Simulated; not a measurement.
**Nudged elastic band run: BrGeH3S**

The input (input.yaml):

```yaml
crystal:
  periodic: [false, false, false]
  atoms:
    - { symbol: Ge, position_ang: [-0.433785, 0.129688, 0.282002] }
    - { symbol: Br, position_ang: [-1.611717, -1.427263, -1.000707] }
    - { symbol: S, position_ang: [1.756318, -0.29755, 0.305023] }
    - { symbol: H, position_ang: [1.927291, 0.087468, -0.991053] }
    - { symbol: H, position_ang: [-0.729905, 1.5155, -0.341206] }
    - { symbol: H, position_ang: [-0.908203, -0.007743, 1.74594] }
basis:
  gaussian: { orbitals: def2-SVP }
hamiltonian:
  xc: pbe
  dispersion: d4
neb:
  order_check: false
  images: 7
  f_tol: 0.03
  max_iterations: 60
  optimiser: fire
  climbing: true
  final_atoms:
    - { symbol: Ge, position_ang: [-0.07638414, 0.63149378, 0.69515718] }
    - { symbol: Br, position_ang: [-0.71311018, -1.43179305, -1.6149112] }
    - { symbol: S, position_ang: [1.95611526, 0.33372426, 0.50753125] }
    - { symbol: H, position_ang: [0.67563368, -1.17311292, -1.27183833] }
    - { symbol: H, position_ang: [-0.86390183, 1.75900889, -0.03465916] }
    - { symbol: H, position_ang: [-0.9783538, -0.11922096, 1.71871926] }
  initial_path:
    images:
      - { positions_ang: [[-0.433785, 0.129688, 0.282002], [-1.611717, -1.427263, -1.000707], [1.756318, -0.29755, 0.305023], [1.927291, 0.087468, -0.991053], [-0.729905, 1.5155, -0.341206], [-0.908203, -0.007743, 1.74594]] }
      - { positions_ang: [[-0.37786922, 0.21162222, 0.35413013], [-1.4119031, -1.41101968, -1.11918999], [1.78485703, -0.21119906, 0.29157796], [1.71256065, -0.14038249, -1.01540513], [-0.78154541, 1.54471789, -0.27951006], [-0.92610095, 0.00636113, 1.76839608]] }
      - { positions_ang: [[-0.32195344, 0.29355643, 0.42625825], [-1.21208921, -1.39477637, -1.23767297], [1.81339606, -0.12484812, 0.27813292], [1.4978303, -0.36823298, -1.03975725], [-0.83318582, 1.57393578, -0.21781412], [-0.94399889, 0.02046526, 1.79085216]] }
      - { positions_ang: [[-0.26603766, 0.37549065, 0.49838638], [-1.01227531, -1.37853305, -1.35615596], [1.84193509, -0.03849718, 0.26468789], [1.28309994, -0.59608348, -1.06410938], [-0.88482622, 1.60315367, -0.15611818], [-0.96189684, 0.03456939, 1.81330825]] }
      - { positions_ang: [[-0.21012188, 0.45742486, 0.57051451], [-0.81246142, -1.36228974, -1.47463895], [1.87047413, 0.04785376, 0.25124285], [1.06836959, -0.82393397, -1.0884615], [-0.93646663, 1.63237156, -0.09442224], [-0.97979479, 0.04867353, 1.83576433]] }
      - { positions_ang: [[-0.17668744, 0.50094209, 0.60167518], [-0.78762361, -1.37966557, -1.50970701], [1.89188441, 0.11932138, 0.31531495], [0.97018561, -0.9112287, -1.13430571], [-0.91832543, 1.66403089, -0.07948147], [-0.97943454, 0.00669991, 1.80650306]] }
      - { positions_ang: [[-0.14325301, 0.54445932, 0.63283584], [-0.7627858, -1.39704139, -1.54477507], [1.91329469, 0.19078901, 0.37938705], [0.87200164, -0.99852344, -1.18014992], [-0.90018423, 1.69569022, -0.0645407], [-0.9790743, -0.03527371, 1.7772418]] }
      - { positions_ang: [[-0.10981857, 0.58797655, 0.66399651], [-0.73794799, -1.41441722, -1.57984314], [1.93470498, 0.26225663, 0.44345915], [0.77381766, -1.08581818, -1.22599413], [-0.88204303, 1.72734955, -0.04959993], [-0.97871405, -0.07724734, 1.74798053]] }
      - { positions_ang: [[-0.07638414, 0.63149378, 0.69515718], [-0.71311018, -1.43179305, -1.6149112], [1.95611526, 0.33372426, 0.50753125], [0.67563368, -1.17311292, -1.27183833], [-0.86390183, 1.75900889, -0.03465916], [-0.9783538, -0.11922096, 1.71871926]] }
```

Launched with:

```bash
$ dft run input.yaml --threads 2 --pin off --max-ram 3072MiB --backend cpu --events-out ev --progress --plain --runs-dir out
```

Output, in part (warnings, iteration lines, the closing report on the highest movable image, with atoms numbered from 0):

```
NEB end point (image 0): max|allowed force component| = 1.729e-2 eV/Å (the criterion of neb.relax_end_points is 1.000e-2)
NEB end point (image 8): max|allowed force component| = 1.546e-2 eV/Å (the criterion of neb.relax_end_points is 1.000e-2)
NEB iter   1: max|band force component| = 2.022e0 eV/Å  barrier→ = 2.0151 eV  barrier← = 0.2870 eV  Δτ_max = 0.0297 Å  (234 SCF iters)
NEB iter   2: max|band force component| = 1.535e0 eV/Å  barrier→ = 1.9274 eV  barrier← = 0.1994 eV  Δτ_max = 0.0519 Å  (177 SCF iters)
NEB iter   3: max|band force component| = 9.028e-1 eV/Å  barrier→ = 1.8108 eV  barrier← = 0.0828 eV  Δτ_max = 0.0159 Å  (177 SCF iters)
NEB iter   4: max|band force component| = 8.207e-1 eV/Å  barrier→ = 1.7882 eV  barrier← = 0.0601 eV  Δτ_max = 0.0295 Å  (181 SCF iters)
NEB iter   5: max|band force component| = 6.521e-1 eV/Å  barrier→ = 1.7654 eV  barrier← = 0.0373 eV  Δτ_max = 0.0096 Å  (175 SCF iters)
NEB iter   6: max|band force component| = 5.905e-1 eV/Å  barrier→ = 1.7624 eV  barrier← = 0.0344 eV  Δτ_max = 0.0184 Å  (174 SCF iters)
NEB iter   7: max|band force component| = 4.721e-1 eV/Å  barrier→ = 1.7594 eV  barrier← = 0.0314 eV  CI = image 6  Δτ_max = 0.0071 Å  (178 SCF iters)
NEB iter   8: max|band force component| = 4.317e-1 eV/Å  barrier→ = 1.7586 eV  barrier← = 0.0305 eV  CI = image 6  Δτ_max = 0.0137 Å  (161 SCF iters)
NEB iter   9: max|band force component| = 3.553e-1 eV/Å  barrier→ = 1.7572 eV  barrier← = 0.0292 eV  CI = image 6  Δτ_max = 0.0057 Å  (174 SCF iters)
NEB iter  10: max|band force component| = 3.290e-1 eV/Å  barrier→ = 1.7566 eV  barrier← = 0.0286 eV  CI = image 6  Δτ_max = 0.0111 Å  (156 SCF iters)
NEB iter  11: max|band force component| = 2.780e-1 eV/Å  barrier→ = 1.7555 eV  barrier← = 0.0275 eV  CI = image 6  Δτ_max = 0.0160 Å  (165 SCF iters)
NEB iter  12: max|band force component| = 2.316e-1 eV/Å  barrier→ = 1.7542 eV  barrier← = 0.0261 eV  CI = image 6  Δτ_max = 0.0199 Å  (173 SCF iters)
NEB iter  13: max|band force component| = 2.471e-1 eV/Å  barrier→ = 1.7526 eV  barrier← = 0.0245 eV  CI = image 6  Δτ_max = 0.0230 Å  (169 SCF iters)
NEB iter  14: max|band force component| = 2.628e-1 eV/Å  barrier→ = 1.7511 eV  barrier← = 0.0230 eV  CI = image 6  Δτ_max = 0.0264 Å  (176 SCF iters)
NEB iter  15: max|band force component| = 2.402e-1 eV/Å  barrier→ = 1.7498 eV  barrier← = 0.0217 eV  CI = image 6  Δτ_max = 0.0323 Å  (174 SCF iters)
NEB iter  16: max|band force component| = 1.870e-1 eV/Å  barrier→ = 1.7486 eV  barrier← = 0.0205 eV  CI = image 6  Δτ_max = 0.0393 Å  (172 SCF iters)
NEB iter  17: max|band force component| = 1.712e-1 eV/Å  barrier→ = 1.7476 eV  barrier← = 0.0196 eV  CI = image 6  Δτ_max = 0.0037 Å  (173 SCF iters)
NEB iter  18: max|band force component| = 1.544e-1 eV/Å  barrier→ = 1.7475 eV  barrier← = 0.0195 eV  CI = image 6  Δτ_max = 0.0071 Å  (139 SCF iters)
NEB iter  19: max|band force component| = 1.260e-1 eV/Å  barrier→ = 1.7474 eV  barrier← = 0.0193 eV  CI = image 6  Δτ_max = 0.0028 Å  (154 SCF iters)
NEB iter  20: max|band force component| = 1.203e-1 eV/Å  barrier→ = 1.7473 eV  barrier← = 0.0193 eV  CI = image 6  Δτ_max = 0.0055 Å  (131 SCF iters)
NEB iter  21: max|band force component| = 1.106e-1 eV/Å  barrier→ = 1.7472 eV  barrier← = 0.0192 eV  CI = image 6  Δτ_max = 0.0077 Å  (136 SCF iters)
NEB iter  22: max|band force component| = 9.586e-2 eV/Å  barrier→ = 1.7471 eV  barrier← = 0.0191 eV  CI = image 6  Δτ_max = 0.0096 Å  (142 SCF iters)
NEB iter  23: max|band force component| = 7.923e-2 eV/Å  barrier→ = 1.7470 eV  barrier← = 0.0190 eV  CI = image 6  Δτ_max = 0.0110 Å  (155 SCF iters)
NEB iter  24: max|band force component| = 7.829e-2 eV/Å  barrier→ = 1.7469 eV  barrier← = 0.0189 eV  CI = image 6  Δτ_max = 0.0119 Å  (153 SCF iters)
NEB iter  25: max|band force component| = 6.445e-2 eV/Å  barrier→ = 1.7469 eV  barrier← = 0.0188 eV  CI = image 6  Δτ_max = 0.0144 Å  (160 SCF iters)
NEB iter  26: max|band force component| = 7.129e-2 eV/Å  barrier→ = 1.7468 eV  barrier← = 0.0187 eV  CI = image 6  Δτ_max = 0.0165 Å  (165 SCF iters)
NEB iter  27: max|band force component| = 6.272e-2 eV/Å  barrier→ = 1.7467 eV  barrier← = 0.0187 eV  CI = image 6  Δτ_max = 0.0023 Å  (166 SCF iters)
NEB iter  28: max|band force component| = 3.853e-2 eV/Å  barrier→ = 1.7467 eV  barrier← = 0.0187 eV  CI = image 6  Δτ_max = 0.0014 Å  (128 SCF iters)
NEB iter  29: max|band force component| = 3.347e-2 eV/Å  barrier→ = 1.7467 eV  barrier← = 0.0186 eV  CI = image 6  Δτ_max = 0.0013 Å  (126 SCF iters)
NEB iter  30: max|band force component| = 2.936e-2 eV/Å  barrier→ = 1.7467 eV  barrier← = 0.0186 eV  CI = image 6  Δτ_max = 0.0000 Å  (307 SCF iters)
Total energy: -137406.02052659 eV, -5049.5781172062 hartree
Atom 0 at    -0.120596     0.544174     0.620685 Å, force    -0.000896     0.006373     0.002353 eV/Å
Atom 1 at    -0.658078    -1.366687    -1.531005 Å, force    -0.001664     0.002353     0.004719 eV/Å
Atom 2 at     1.908874     0.152873     0.334930 Å, force     0.005337     0.001194    -0.002507 eV/Å
Atom 3 at     0.732777    -0.932590    -1.082997 Å, force    -0.000429    -0.004922     0.003373 eV/Å
Atom 4 at    -0.893945     1.678180    -0.111924 Å, force    -0.001069     0.001443     0.001490 eV/Å
Atom 5 at    -0.969033    -0.075850     1.770311 Å, force    -0.001279    -0.006441    -0.009427 eV/Å
Dipole moment:    -0.479678     0.109244     0.073232 e Å
```

The run converged. Another band between the same ends (7 images) ends at a top of the same energy, where a vibrational analysis finds 1 clearly imaginary mode. The orbitals stay closed-shell, which can raise the energy where a bond breaks towards radicals; this wasn't checked here.

Final band (atoms are numbered from 1 in the order of the input):

```csv
image,path coordinate (Å),energy (eV),S3–H4 (Å),Br2–H4 (Å)
0,0.00,0.00,1.36,3.85
1,0.42,0.02,1.36,3.49
2,0.85,0.06,1.36,3.15
3,1.27,0.13,1.36,2.75
4,1.69,0.46,1.41,2.23
5,2.10,1.37,1.69,1.81
6,2.50,1.75,2.14,1.52
7,2.74,1.73,2.41,1.47
8,2.97,1.73,2.66,1.45
```

Run time: 100 s on 2 threads of AMD EPYC 9R45 96-Core Processor (Zen 5), on a shared host, peak memory 0.17 GiB.
